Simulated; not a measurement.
Reactions of ClH₂MgN (`[NH2][Mg][Cl]`).

Calculated with an electronic-structure code (gas phase, PBE0-D4/def2-TZVP geometries, no zero-point term in ΔE). CBS: MP2 limit from def2 TZ/QZ plus the TZ coupled-cluster correction, frozen cores. This one scheme is used for every species, atoms too. No spin–orbit coupling; open shells (•) take unrestricted orbitals. Spin–orbit coupling would lower the free atoms: a little for Cl. Bonds to Br, Mg are less sure, by a few kJ/mol each and by 10 to 20 or more in all where they break to atoms, as the def2 sets lack core-valence functions. Scalar relativity is left out up to krypton. One conformer a species, not always the lowest.

Task: Order these by ΔE at CCSD(T)/CBS, lowest first. (An estimate is asked.)
A. `[NH2][Mg][Cl]` → Cl• + 2 H• + Mg (atom) + N•
B. `[NH2][Mg][Cl]` + HBr → `[Cl][Mg][Br]` + NH₃
C. `[NH2][Mg][Cl]` + H₂S → `[SH][Mg][Cl]` + NH₃
D. `[NH2][Mg][Cl]` + H₂O → `[OH][Mg][Cl]` + NH₃
E. `[NH2][Mg][Cl]` + dimethylamine → `C[N](C)[Mg][NH2]` + HCl
F. `[NH2][Mg][Cl]` → Cl• + `[NH2][Mg]`•
G. `[NH2][Mg][Cl]` + `[SiH3]N[SiH3]` → `[NH2][Mg][N]([SiH3])[SiH3]` + HCl
H. `[NH2][Mg][Cl]` + CH₃SH → `C[S][Mg][NH2]` + HCl

Result: B (-1.54 eV), C (-0.77 eV), D (-0.63 eV), H (+0.90 eV), G (+1.04 eV), E (+1.62 eV), F (+5.10 eV), A (+15.11 eV).

Largest T1 diagnostic: 0.011, for `[NH2][Mg]`•.

Wall times of runs on species here: PBE0-D4/def2-TZVP vibrational analysis (16 runs), 0.8 s to 4.4 min each. They ran on 2 to 4 threads of various AMD EPYC, Arm Neoverse and Intel Xeon processors (where recorded), plus one NVIDIA H100 GPU for one of the runs. Some shared hosts and GPUs; development build.
